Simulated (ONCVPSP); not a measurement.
## Pseudopotential generation for nitrogen (N): ONCV, PBE, non-relativistic.

Input for ONCVPSP 4.0.1:

```
# ATOM AND REFERENCE CONFIGURATION
# atsym  z   nc   nv     iexc    psfile
  N 7.00    1    2        4      upf
#
#   n    l    f
    1    0    2.00
    2    0    2.00
    2    1    2.75
#
# PSEUDOPOTENTIAL AND OPTIMIZATION
# lmax
    2
#
#   l,   rc,      ep,       ncon, nbas, qcut
    0    0.90    0.00    5    8    6.30
    1    2.40    0.00    4    7    5.60
    2    2.20    0.02    4    7    4.40
#
# LOCAL POTENTIAL
# lloc, lpopt,  rc(5),   dvloc0
    4    5    0.70    6.00
#
# VANDERBILT-KLEINMAN-BYLANDER PROJECTORs
# l, nproj, debl
    0    1    0.50
    1    3    0.60
    2    2    0.60
#
# MODEL CORE CHARGE
# icmod, fcfact, rcfact
    0    0.00    0.00
#
# LOG DERIVATIVE ANALYSIS
# epsh1, epsh2, depsh
   -2.00    5.00    0.02
#
# OUTPUT GRID
# rlmax, drl
    6.00    0.01
#
# TEST CONFIGURATIONS
# ncnf
    4
# nvcnf
#   n    l    f
    2
    2    0    2.00
    2    1    3.00
#
    2
    2    0    2.00
    2    1    2.00
#
    2
    2    0    2.00
    2    1    1.00
#
    2
    2    0    0.00
    2    1    5.00
#
```

Command:

```bash
oncvpspnr.x < N.dat > N.out
```

The program printed (shortened: citation, most of the input echo, consistency checks and plot data are left out):

```
ONCVPSP  (Optimized Norm-Conservinng Vanderbilt PSeudopotential)
scalar-relativistic version 4.0.1

#   n    l    f        energy (Ha)
    1    0    2.00    -1.4265588E+01
    2    0    2.00    -7.9806426E-01
    2    1    2.75    -3.7310195E-01

Reference configufation results
  iterations    24
  all-electron total energy (Ha)   -5.43419352D+01

Begin loop to  construct optimized pseudo wave functions
and semi-local pseudopoentials for all angular momenta

Calculating optimized projector #   1

 for l=   0

    Fraction of norm inside rc  0.256473
    Optimizing pswf for qcut=   6.28 a_B^-1,  ecut=  19.72 Ha
    Residual kinetic energy error=  9.10D-03 Ha

    Energy error per electron        Cutoff
         Ha          eV             Ha
         0.01000     0.27211       19.27
         0.00100     0.02721       58.14
         0.00010     0.00272      149.72
         0.00001     0.00027      185.71

   Wellstate for l =  1  n =  3
     eigenvalue =   0.2269
     asymptotic potential =   0.7269
     half-point radius =  5.1631

   Wellstate for l =  1  n =  4
     eigenvalue =   0.8269
     asymptotic potential =   1.3269
     half-point radius =  5.4971

Calculating optimized projector #   1

 for l=   1

    Fraction of norm inside rc  0.891127
    Optimizing pswf for qcut=   5.60 a_B^-1,  ecut=  15.67 Ha
    Residual kinetic energy error=  4.69D-06 Ha

    Energy error per electron        Cutoff
         Ha          eV             Ha
         0.01000     0.27211        9.08
         0.00100     0.02721       11.54
         0.00010     0.00272       13.37
         0.00001     0.00027       15.05

Calculating optimized projector #   2

 for l=   1

    Fraction of norm inside rc  0.147770
    Optimizing pswf for qcut=   5.60 a_B^-1,  ecut=  15.67 Ha
    Residual kinetic energy error=  1.55D-05 Ha

    Energy error per electron        Cutoff
         Ha          eV             Ha
         0.01000     0.27211        8.71
         0.00100     0.02721       11.70
         0.00010     0.00272       13.93
         0.00001     0.00027       17.45

Calculating optimized projector #   3

 for l=   1

    Fraction of norm inside rc  0.188945
    Optimizing pswf for qcut=   5.60 a_B^-1,  ecut=  15.67 Ha
    Residual kinetic energy error=  7.26D-05 Ha

    Energy error per electron        Cutoff
         Ha          eV             Ha
         0.01000     0.27211        9.93
         0.00100     0.02721       12.92
         0.00010     0.00272       15.54
         0.00001     0.00027       21.76

   Wellstate for l =  2  n =  3
     eigenvalue =   0.0200
     asymptotic potential =   0.5200
     half-point radius = 44.8529

   Wellstate for l =  2  n =  4
     eigenvalue =   0.6200
     asymptotic potential =   1.1200
     half-point radius =  6.8359

Calculating optimized projector #   1

 for l=   2

    Fraction of norm inside rc  0.000454
    Optimizing pswf for qcut=   4.40 a_B^-1,  ecut=   9.68 Ha
    Residual kinetic energy error=  8.87D-08 Ha

    Energy error per electron        Cutoff
         Ha          eV             Ha
         0.01000     0.27211        0.04
         0.00100     0.02721        0.30
         0.00010     0.00272        1.03
         0.00001     0.00027        3.52

Calculating optimized projector #   2

 for l=   2

    Fraction of norm inside rc  0.145894
    Optimizing pswf for qcut=   4.40 a_B^-1,  ecut=   9.68 Ha
    Residual kinetic energy error=  1.02D-04 Ha

    Energy error per electron        Cutoff
         Ha          eV             Ha
         0.01000     0.27211        3.44
         0.00100     0.02721        6.72
         0.00010     0.00272        9.66
         0.00001     0.00027       16.58

Construct Vanderbilt / Kleinmman-Bylander projectors

B matrix Hermiticity error, ll=   1
   1   2   -4.9421E-09
   1   3   -4.3172E-10
   2   3   -3.1289E-09

  Orthonormal projector coefficients  2.6750E+00 -1.1995E+00 -8.9051E-01

B matrix Hermiticity error, ll=   2
   1   2   -8.3010E-11

  Orthonormal projector coefficients -4.5011E+00 -1.3820E+00

Pseudoatom total energy   -9.324450

Diagnostic tests using Vanderbilt-Kleinman-Bylander pseudopotentials
  1 or more projectors used as specified by nproj input data

   l    rcore       rmatch      e in        delta e   norm test  slope test

   0   0.9004558   0.9277956  -0.7980643   0.0000000   1.0000000   1.0000000

   1   2.4017691   2.4746921  -0.3731019  -0.0000001   0.9999997   0.9999995
   1   2.4017691   2.4746921   0.2268981  -0.0000000   1.0000000   1.0000000
   1   2.4017691   2.4746921   0.8268980   0.0000000   1.0000000   1.0000000

   2   2.2088160   2.2758804   0.0200000  -0.0000000   1.0000000   1.0000000
   2   2.2088160   2.2758804   0.6200000  -0.0000000   1.0000000   1.0000000

 Testing for bound ghosts
   n   l    E NL Schr. Eq   E Basis Diag.   E Cutoff

   1   0       -0.798064       -0.726816    229.69

   2   1       -0.373102       -0.372958     52.54

 Testing for highly-localized positive-energy ghosts
       l    <radius>/rc     E Basis Diag.   E Cutoff

Test configuration 0

   n   l     f        eae           eps        diff
   1   0  2.0000  -14.26558801
   2   0  2.0000   -0.79806426   -0.79806426    0.00D+00
   2   1  2.7500   -0.37310195   -0.37310206   -1.14D-07

    Total energies and differences
      AE_ref= -5.43419352D+01  AE_tst= -5.43419352D+01  dif=  0.00D+00
      PS_ref= -9.32444990D+00  PS_tst= -9.32444990D+00  dif=  1.95D-14
      PSP excitation error= -1.95D-14

Test configuration 1

   n   l     f        eae           eps        diff
   1   0  2.0000  -14.12923920
   2   0  2.0000   -0.68198129   -0.68186434    1.17D-04
   2   1  3.0000   -0.26072515   -0.26198289   -1.26D-03

    Total energies and differences
      AE_ref= -5.43419352D+01  AE_tst= -5.44209729D+01  dif= -7.90D-02
      PS_ref= -9.32444990D+00  PS_tst= -9.40366622D+00  dif= -7.92D-02
      PSP excitation error=  1.79D-04

Test configuration 2

   n   l     f        eae           eps        diff
   1   0  2.0000  -14.75249381
   2   0  2.0000   -1.19191688   -1.18814072    3.78D-03
   2   1  2.0000   -0.76046786   -0.74897184    1.15D-02

    Total energies and differences
      AE_ref= -5.43419352D+01  AE_tst= -5.39212953D+01  dif=  4.21D-01
      PS_ref= -9.32444990D+00  PS_tst= -8.90729432D+00  dif=  4.17D-01
      PSP excitation error=  3.48D-03

Test configuration 3

   n   l     f        eae           eps        diff
   1   0  2.0000  -15.56777800
   2   0  2.0000   -1.80531178   -1.78203168    2.33D-02
   2   1  1.0000   -1.37863810   -1.32627474    5.24D-02

    Total energies and differences
      AE_ref= -5.43419352D+01  AE_tst= -5.28607623D+01  dif=  1.48D+00
      PS_ref= -9.32444990D+00  PS_tst= -7.87585400D+00  dif=  1.45D+00
      PSP excitation error=  3.26D-02

Test configuration 4

   n   l     f        eae           eps        diff
   1   0  2.0000  -14.18724322
   2   1  5.0000   -0.29006243   -0.29929684   -9.23D-03

    Total energies and differences
      AE_ref= -5.43419352D+01  AE_tst= -5.35764658D+01  dif=  7.65D-01
      PS_ref= -9.32444990D+00  PS_tst= -8.55829825D+00  dif=  7.66D-01
      PSP excitation error= -6.82D-04
```

oncvpspnr.x prints “scalar-relativistic version” in its banner although the run is non-relativistic.

The run took about 2.6 s on one core of a shared server CPU.
